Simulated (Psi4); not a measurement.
C$_{4}$H$_{6}$NO, charge -1, singlet, at a GFN2-xTB geometry (a state made from the parent by changing its charge) (a gas-phase anion, which may not be bound at this level); B3LYP/STO-3G (Psi4).

Psi4 was given this input:
```
memory 2 GB

molecule {
-1 1
  O     1.94574608   -0.64293243   -0.49752136
  C     0.76467374   -0.34890685   -0.25449092
  C     0.39748364    1.11126077    0.23529176
  C    -1.03841632    0.95237089    0.69813773
  C    -1.47494887   -0.36740426    0.00178293
  N    -0.29452621   -1.09766790   -0.35253016
  H     0.48509318    1.79318743   -0.61631695
  H     1.08203820    1.44488564    1.01748495
  H    -1.08243356    0.82731291    1.78409789
  H    -1.68815374    1.78924854    0.42315690
  H    -2.07245548   -0.13772769   -0.90271006
  H    -2.12112673   -0.97369554    0.65784046
}

set basis sto-3g
set scf_type mem_df

energy('b3lyp')
print_variables()
```

What the program printed (banner, timings and long lists left out):

```
   => Loading Basis Set <=

    Name: STO-3G
    Role: ORBITAL
    Keyword: BASIS

         ---------------------------------------------------------
                                   SCF
               by Justin Turney, Rob Parrish, Andy Simmonett
                          and Daniel G. A. Smith
                              RKS Reference
         ---------------------------------------------------------

  ==> Geometry <==

    Molecular point group: c1
    Full point group: C1

    Geometry (in Angstrom), charge = -1, multiplicity = 1:

       Center              X                  Y                   Z               Mass
    ------------   -----------------  -----------------  -----------------  -----------------
         O            1.882160975008    -0.586936190905    -0.469636141009    15.994914619570
         C            0.701088635008    -0.292910610905    -0.226605701009    12.000000000000
         C            0.333898535008     1.167257009095     0.263176978991    12.000000000000
         C           -1.102001424992     1.008367129095     0.726022948991    12.000000000000
         C           -1.538533974992    -0.311408020905     0.029668148991    12.000000000000
         N           -0.358111314992    -1.041671660905    -0.324644941009    14.003074004430
         H            0.421508075008     1.849183669095    -0.588431731009     1.007825032230
         H            1.018453095008     1.500881879095     1.045370168991     1.007825032230
         H           -1.146018664992     0.883309149095     1.811983108991     1.007825032230
         H           -1.751738844992     1.845244779095     0.451042118991     1.007825032230
         H           -2.136040584992    -0.081731450905    -0.874824841009     1.007825032230
         H           -2.184711834992    -0.917699300905     0.685725678991     1.007825032230

  Running in c1 symmetry.

  Rotational constants: A =      0.24685  B =      0.11856  C =      0.08453 [cm^-1]
  Rotational constants: A =   7400.30462  B =   3554.20845  C =   2534.09896 [MHz]
  Nuclear repulsion =  228.812022269790191

  Charge       = -1
  Multiplicity = 1
  Electrons    = 46
  Nalpha       = 23
  Nbeta        = 23

  ==> Algorithm <==

  SCF Algorithm Type is MEM_DF.
  DIIS enabled.
  MOM disabled.
  Fractional occupation disabled.
  Guess Type is SAD.
  Energy threshold   = 1.00e-06
  Density threshold  = 1.00e-06
  Integral threshold = 1.00e-12

  ==> Primary Basis <==

  Basis Set: STO-3G
    Blend: STO-3G
    Number of shells: 24
    Number of basis functions: 36
    Number of Cartesian functions: 36
    Spherical Harmonics?: true
    Max angular momentum: 1

  ==> DFT Potential <==

   => LibXC <=

    Version 7.1.2
    S. Lehtola, C. Steigemann, M. J. T. Oliveira, and M. A. L. Marques,  SoftwareX 7, 1–5 (2018) (10.1016/j.softx.2017.11.002)

   => Composite Functional: B3LYP <=

    B3LYP Hyb-GGA Exchange-Correlation Functional

    P. J. Stephens, F. J. Devlin, C. F. Chabalowski, and M. J. Frisch,  J. Phys. Chem. 98, 11623 (1994) (10.1021/j100096a001)

    Deriv               =              1
    GGA                 =           TRUE
    Meta                =          FALSE

    Exchange Hybrid     =           TRUE
    MP2 Hybrid          =          FALSE

   => Exchange Functionals <=

    0.0800   Slater exchange
    0.7200         Becke 88

   => Exact (HF) Exchange <=

    0.2000               HF

   => Correlation Functionals <=

    0.1900   Vosko, Wilk & Nusair (VWN5_RPA)
    0.8100   Lee, Yang & Parr

   => LibXC Density Thresholds  <==

    XC_HYB_GGA_XC_B3LYP:  1.00E-15

   => Molecular Quadrature <=

    Radial Scheme          =       TREUTLER
    Pruning Scheme         =           NONE
    Nuclear Scheme         =       TREUTLER

    Blocking Scheme        =         OCTREE
    BS radius alpha        =              1
    Pruning alpha          =              1
    Radial Points          =             75
    Spherical Points       =            302
[...]
  Using in-core AOs.

  ==> MemDFJK: Density-Fitted J/K Matrices <==

    J tasked:                   Yes
    K tasked:                   Yes
    wK tasked:                   No
    Algorithm:                 Core
    Schwarz Cutoff:           1E-12
    Mask sparsity (%):       1.3889
    Fitting Condition:        1E-10

   => Auxiliary Basis Set <=

  Basis Set: (STO-3G AUX)
    Blend: DEF2-UNIVERSAL-JKFIT
    Number of shells: 186
    Number of basis functions: 562
    Number of Cartesian functions: 662
    Spherical Harmonics?: true
    Max angular momentum: 4

  Minimum eigenvalue in the overlap matrix is 2.0497492607E-01.
  Reciprocal condition number of the overlap matrix is 7.9090815472E-02.
    Using symmetric orthogonalization.

  ==> Pre-Iterations <==

  SCF Guess: Superposition of Atomic Densities via on-the-fly atomic UHF (no occupation information).

   -------------------------
    Irrep   Nso     Nmo
   -------------------------
     A         36      36
   -------------------------
    Total      36      36
   -------------------------

  ==> Iterations <==

                           Total Energy        Delta E     RMS |[F,P]|

   @DF-RKS iter SAD:  -279.70854475138015   -2.79709e+02   0.00000e+00
   @DF-RKS iter   1:  -282.07365698358581   -2.36511e+00   1.27867e-02 DIIS/ADIIS
   @DF-RKS iter   2:  -281.84968265156482    2.23974e-01   2.30500e-02 DIIS/ADIIS
   @DF-RKS iter   3:  -282.19164839029497   -3.41966e-01   5.51796e-03 DIIS/ADIIS
   @DF-RKS iter   4:  -282.21114361687222   -1.94952e-02   2.48635e-03 DIIS/ADIIS
   @DF-RKS iter   5:  -282.21637527078349   -5.23165e-03   3.03186e-04 DIIS/ADIIS
   @DF-RKS iter   6:  -282.21644977023959   -7.44995e-05   3.67326e-05 DIIS
   @DF-RKS iter   7:  -282.21645093660754   -1.16637e-06   6.15094e-06 DIIS
   @DF-RKS iter   8:  -282.21645097271329   -3.61057e-08   1.61618e-06 DIIS
   @DF-RKS iter   9:  -282.21645097466984   -1.95655e-09   3.81184e-07 DIIS
  Energy and wave function converged.

  ==> Post-Iterations <==

   Electrons on quadrature grid:
      Ntotal   =   46.0000223541 ; deviation = 2.235e-05

    Orbital Energies [Eh]
    ---------------------

    Doubly Occupied:

[...]
    Virtual:

[...]
      36A      1.041461

    Final Occupation by Irrep:
              A
    DOCC [    23 ]
    NA   [    23 ]
    NB   [    23 ]

  @DF-RKS Final Energy:  -282.21645097466984

   => Energetics <=

    Nuclear Repulsion Energy =            228.8120222697901909
    One-Electron Energy =                -850.0346879778423954
    Two-Electron Energy =                 371.3976676737889306
    DFT Exchange-Correlation Energy =     -32.3914529404065732
    Empirical Dispersion Energy =           0.0000000000000000
    VV10 Nonlocal Energy =                  0.0000000000000000
    Total Energy =                       -282.2164509746698400

Computation Completed

Properties will be evaluated at   0.000000,   0.000000,   0.000000 [a0]

Properties computed using the SCF density matrix

 Multipole Moments:

 ------------------------------------------------------------------------------------
     Multipole            Electronic (a.u.)      Nuclear  (a.u.)        Total (a.u.)
 ------------------------------------------------------------------------------------

 L = 1.  Multiply by 2.5417464519 to convert [e a0] to [Debye]
 Dipole X            :          4.5069909           -5.4071292           -0.9001383
 Dipole Y            :         -3.5201696            4.7617897            1.2416202
 Dipole Z            :         -1.7981078            2.3712946            0.5731867
 Magnitude           :                                                    1.6371966

 ------------------------------------------------------------------------------------

  Variable Map:
  ----------------------------------------------------------------------------
[...]
  Array Variable Map:
  ----------------------------------------------------------------------------
[...]
[...]
```
